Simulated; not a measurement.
All-electron atom: the europium ion Eu2+ in [Xe] 4f6.5 5d0.5 (fractional occupations, a model configuration).

Method: Dirac Kohn-Sham, OLYP, spin-unpolarised, spherical densities, point nucleus; open shells are shared between the two j in proportion to 2j + 1; computed with a radial shooting solver on a logarithmic mesh with Libxc functionals.

Energy parts (eV):
part                      energy
total                 -295392.08
kinetic                321230.63
electron-nucleus      -723898.38
Hartree                113994.22
exchange-correlation    -6718.55

Orbitals (lengths in bohr, moments of r in powers of bohr):
orbital     occ.  eigenvalue (eV)      <r>      <r^2>
1s1/2          2        -48334.56  0.02232  0.0006793
2s1/2          2        -7952.628  0.09458    0.01062
2p1/2          2        -7545.634  0.07907   0.007724
2p3/2          4        -6897.748  0.08580   0.008962
3s1/2          2        -1764.187   0.2491    0.07103
3p1/2          2        -1588.579   0.2387    0.06628
3p3/2          4        -1456.399   0.2516    0.07341
3d3/2          4        -1153.065   0.2234    0.05877
3d5/2          6        -1124.260   0.2274    0.06077
4s1/2          2        -363.8588   0.5654     0.3610
4p1/2          2        -295.9814   0.5783     0.3807
4p3/2          4        -266.7249   0.6075     0.4199
4d3/2          4        -155.0317   0.6462     0.4847
4d5/2          6        -149.7628   0.6565     0.5003
4f5/2    2.78571         -19.5747   0.9061      1.086
4f7/2    3.71429         -18.9196   0.9197      1.123
5s1/2          2         -60.0675    1.367      2.100
5p1/2          2         -41.5711    1.530      2.653
5p3/2          4         -37.5804    1.621      2.977
5d3/2        0.2         -14.5315    2.474      7.200
5d5/2        0.3         -14.2187    2.527      7.511

The highest occupied level is 5d5/2 at -14.219 eV. The density falls to 0.001 e/bohr^3 at r = 3.63 bohr. Summed over all electrons, <r^2> = 41.65 bohr^2, which gives a Langevin (diamagnetic) susceptibility term of -33 x 10^-6 cm^3/mol.

The run behind this needed 0.25 s on one thread (processor not recorded).
